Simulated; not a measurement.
An input meant for OsO₂ (charge 0, singlet).

```yaml
crystal:
  periodic: [false, false, false]
  atoms:
    - {symbol: Os, position_ang: [-0.021744, 0.309044, 0.451096]}
    - {symbol: O, position_ang: [-1.172078, -0.894051, 0.224079]}
    - {symbol: O, position_ang: [1.193822, 0.585007, -0.675176]}
basis:
  gaussian: {orbitals: def2-mTZVPP, fitting: {mean_field: def2-universal-jkfit}}
magnetization: {spin_polarized: true, initial_magnetization: 0}
hamiltonian: {xc: {name: B3LYP-D3}}
output: {forces: true}
```

```sh
$ dft run in.yaml --threads 4 --pin off --events-out ev --progress --plain --max-ram 3916MiB
```

**Question.** Predict how the program answers.

**Answer.** The program refused the input. The method's name isn't one that the program takes here.
```
Error: YAML parse error: error: line 10 column 19: hamiltonian.xc: no functional is named "B3LYP-D3"; the names, which are not case-sensitive, are SVWN5, SPW92, PBE, PBE0, PBEsol, revPBE, revPBE0, RPBE, rPW86-PBE, HSE06, wPBEh, LC-wPBE, HISS, HF, BLYP, B3LYP, B3LYP5, BHLYP, CAM-B3LYP, r2SCAN, r2SCANh, r2SCAN0, r2SCAN50, B97, wB97, wB97X, wB97X-V, B97M-V, wB97M-V, B2PLYP, B2GP-PLYP, PBE0-DH, PBE-QIDH
 8 |   gaussian: {orbitals: def2-mTZVPP, fitting: {mean_field: def2-universal-jkfit}}
 9 | magnetization: {spin_polarized: true, initial_magnetization: 0}
10 | hamiltonian: {xc: {name: B3LYP-D3}}
11 | output: {forces: true}
```

Timing: the run behind this (3 atoms in its input) lasted 0.1 s of wall time on 4 threads of AMD EPYC 7R43. The host was shared with other jobs. The program was a development build.
